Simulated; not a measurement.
Complexes of Ti with 0 d electrons: PBE0-D4/def2-SVP single points on relaxed structures, gas phase. Binding counts from free atoms in the multiplicity of their measured ground term, without zero-point energy. Names give formal oxidation states. The structures are stationary points that may keep the symmetry of their start.

```
                                species  atoms    state            geometry  HOMO (eV)  LUMO (eV)  gap (eV)  binding per atom (eV)  point group (within 0.1 Å)
         Ti(1,3-C5H3Me2)Cl3 (C7H9Cl3Ti)     20  singlet  r2SCAN-D4/def2-SVP      -7.45      -2.73      4.71                   4.65                          Cs
cis-TiF2(malonaldehydate)2 (C6H6F2O4Ti)     19  singlet     PBE-D4/def2-SVP      -7.44      -2.81      4.63                   5.06                          C2
                Ti(NEt2)F3 (C4H10F3NTi)     19  singlet  r2SCAN-D4/def2-SVP      -7.25      -1.99      5.25                   4.32                           –
                                 TiClF3      5  singlet     PBE-D4/def2-SVP     -10.07      -3.50      6.58                   4.56                         C3v
                 Ti(C5H4Me)H3 (C6H10Ti)     17  singlet     PBE-D4/def2-SVP      -7.49      -1.78      5.71                   4.35                           –
                 Ti(OtBu)F3 (C4H9F3OTi)     18  singlet  r2SCAN-D4/def2-SVP      -9.02      -2.06      6.96                   4.45                           –
                        TiOCl2 (TiCl2O)      4  singlet     PBE-D4/def2-SVP      -9.08      -3.84      5.23                   4.04                          Cs
                      TiCpF3 (C5H5F3Ti)     14  singlet  r2SCAN-D4/def2-SVP      -7.96      -2.11      5.85                   5.05                           –
                      Ti(OH)F3 (TiOF3H)      6  singlet     PBE-D4/def2-SVP     -10.32      -2.61      7.71                   4.64                          Cs
              TiO(hfac)2 (C10H2F12O5Ti)     30  singlet  r2SCAN-D4/def2-SVP      -8.39      -3.50      4.89                   5.14                           –
```

The gap (eV) runs from 4.63 (cis-TiF2(malonaldehydate)2) to 7.71 (Ti(OH)F3).

Run times: 35 of the runs behind this (inputs of 4 to 30 atoms) needed 0.95 to 98 s of wall time each (median 13 s), on 2 to 6 threads of various AMD EPYC, Arm Neoverse and Intel Xeon processors, plus one NVIDIA H100 GPU for 3 of the runs. Of these: PBE0-D4/def2-SVP single point (15 runs, 4 to 30 atoms), 0.95 to 39 s each on 2 to 6 threads, plus one NVIDIA H100 GPU for one of the runs; r2SCAN-D4/def2-SVP relaxation (5 runs, 14 to 30 atoms), 25 to 98 s each on 2 to 6 threads, plus one NVIDIA H100 GPU for one of the runs. The times give a sense of scale, and aren't a controlled comparison. The hosts and some GPUs were shared, so the times are rough. The program was a development build.
